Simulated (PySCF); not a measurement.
Parents of the type formyl-X, proton added and the species left after one step. All species are isolated molecules in the gas phase. One relaxed conformer stands for each flexible species; it need not be the lowest. The site is fixed along the series; a substituent can offer a better one. Strings in code marks are SMILES.

These are TPSSh-D3(BJ)/def2-TZVP in PySCF 2.14.0 values and carry that method's errors. All candidates: charge +1, multiplicity 1. Excitations are Tamm–Dancoff values on a coarser integration grid. The basis has no diffuse functions, so Rydberg states are missing or too high.

| Property | Value |
|---|---|
| HOMO | -13.96 eV |
| brightest of the four lowest singlets (TDA) | 5.76 eV |
| HOMO–LUMO gap | 4.24 eV |

Q: Identify which member has these values.
A. `[H]/[O+]=C/O[SiH3]` (O–C–O–Si torsion 0°)
B. `[H]/[O+]=C/N(C)C` (C–N–C–O torsion 0°)
C. `[H]/[O+]=C\B`
D. `[H]/[O+]=C\B(O)O`

A: D, `[H]/[O+]=C\B(O)O`. The others give `[H]/[O+]=C/N(C)C` (C–N–C–O torsion 0°): -13.11 eV, 7.57 eV, 6.50 eV; `[H]/[O+]=C\B`: -15.77 eV, 6.78 eV, 6.18 eV; `[H]/[O+]=C/O[SiH3]` (O–C–O–Si torsion 0°): -14.26 eV, 6.21 eV, 6.38 eV
